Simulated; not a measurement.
The numbers below are computed, except where a source is named.
In XLV, 5 electrons, occupied as [He] 2s2 2p1.

Code: a radial shooting solver on a logarithmic mesh with Libxc functionals. Model: Dirac Kohn-Sham, RPBE, spin-unpolarised, spherical densities, finite nucleus; open shells fill j = l - 1/2 first; Fermi nuclear charge, rms radius 4.6156 fm.

Energy parts (hartree):
total: -3302.81527
kinetic: 3547.16403
electron-nucleus: -6967.10703
Hartree: 165.69486
exchange-correlation: -48.56713

Orbitals (lengths in bohr, moments of r in powers of bohr; <r^-3> diverges for s and p1/2):
| orbital | occ. | eigenvalue (hartree) | <1/r> | <r^-3> | <r^4> | small-component weight |
|---|---|---|---|---|---|---|
| 1s1/2 | 2 | -1165.344 | 52.01 | - | 3.631e-06 | 3.25e-02 |
| 2s1/2 | 2 | -274.9132 | 12.75 | - | 0.0005013 | 7.66e-03 |
| 2p1/2 | 1 | -269.6034 | 12.67 | - | 0.0003040 | 7.59e-03 |
| 2p3/2 | 0 | -260.6355 | 11.85 | 4611 | 0.0003500 | 7.32e-03 |
| 3s1/2 | 0 | -117.6025 | 5.453 | - | 0.01177 | 3.24e-03 |
| 3p1/2 | 0 | -115.8785 | 5.418 | - | 0.009655 | 3.20e-03 |
| 3p3/2 | 0 | -113.3168 | 5.184 | 1347 | 0.01057 | 3.13e-03 |
| 3d3/2 | 0 | -111.6759 | 5.134 | 254.9 | 0.005838 | 3.07e-03 |
| 3d5/2 | 0 | -110.9505 | 5.067 | 237.5 | 0.006026 | 3.05e-03 |

The highest occupied level is 2p1/2 at -7336.3 eV. For comparison, the ionisation energy in NIST's Atomic Spectra Database is 7442 eV (semi-empirical). In exact Kohn-Sham theory the highest level is minus the ionisation energy, but local and semilocal functionals leave it too shallow, through self-interaction and a potential that decays too fast; potentials with the right tail come closer.

Beside tabulated values, note that spin-unpolarised runs miss the spin-polarisation part of the exchange energy of open shells.

Time and hardware: the calculation behind this needed 0.04 s of wall time on one thread of Arm Neoverse V2. The host was shared with other jobs, which can slow a run.
